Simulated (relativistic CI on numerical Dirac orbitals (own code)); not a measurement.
**Slater and spin-orbit integrals, Cf XXXVII**

These numbers are calculated, not measured: Dirac-Coulomb-Breit CI, KLI orbitals optimised for each configuration, model QED (radiative potential, 1s self-energy scaled to tabulated hydrogen-like ionisation energies), unscaled Slater integrals (own radial code, finite nucleus).

Slater integrals F^k, G^k are unscaled and averaged over j, outside the closed core [Kr] 4d10; ζ comes from projecting the Hamiltonian with its Breit term on Σ l·s of the shell.

- 4f¹⁴5s5p: G^1(5s,5p) = 227470, ζ(5p) = 599210 cm⁻¹; <r>(5s) = 0.5416, <r^2>(5s) = 0.3272, <r>(5p) = 0.5842, <r^2>(5p) = 0.3824 (bohr units).
- 4f¹⁴5s5d: G^2(5s,5d) = 157750, ζ(5d) = 65579 cm⁻¹; <r>(5s) = 0.5416, <r^2>(5s) = 0.3272, <r>(5d) = 0.6267, <r^2>(5d) = 0.442 (bohr units).
- 4f¹⁴5s5f: G^3(5s,5f) = 118610, ζ(5f) = 12001 cm⁻¹; <r>(5s) = 0.5414, <r^2>(5s) = 0.327, <r>(5f) = 0.6563, <r^2>(5f) = 0.489 (bohr units).

Averages of the first 10 configurations, taken without configuration mixing, which lowers the lowest level and can move excited configurations by several eV; other configurations of the list can lie among them:

| Configuration | Parity | States | Average energy above the lowest level (eV) |
| --- | --- | --- | --- |
| 4f¹⁴5s² | even | 1 | 1.1 |
| 4f¹⁴5s5p | odd | 12 | 151.4 |
| 4f¹⁴5s5d | even | 20 | 328.1 |
| 4f¹⁴5s5f | odd | 28 | 492.4 |
| 4f¹⁴5p5d | odd | 60 | 483.1 |
| 4f¹³5s²5p | even | 84 | 376.1 |
| 4f¹⁴5s5g | even | 36 | 635.8 |
| 4f¹³5s²5d | odd | 140 | 556.3 |
| 4f¹⁴5p² | even | 15 | 309.6 |
| 4f¹³5p³ | even | 280 | 693.0 |

The run behind this took 2.5 s of wall time on one thread of Arm Neoverse V2. The host was shared with other jobs.
